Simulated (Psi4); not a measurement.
Here is a job for Psi4.
```
memory 2 GB

molecule {
0 3
  Se    0.00000000    0.00000000    0.00000000
}

set basis def2-svpd
set reference uhf

energy('scf')
print_variables()
```

### Question
What number of basis functions does HF/def2-SVPD give?

### Answer
41

### Question
What is the computed total energy (HF/def2-SVPD)?

### Answer
-2399.5322 Eh

These values belong to the state on which the SCF converged, which isn't shown to be the lowest.
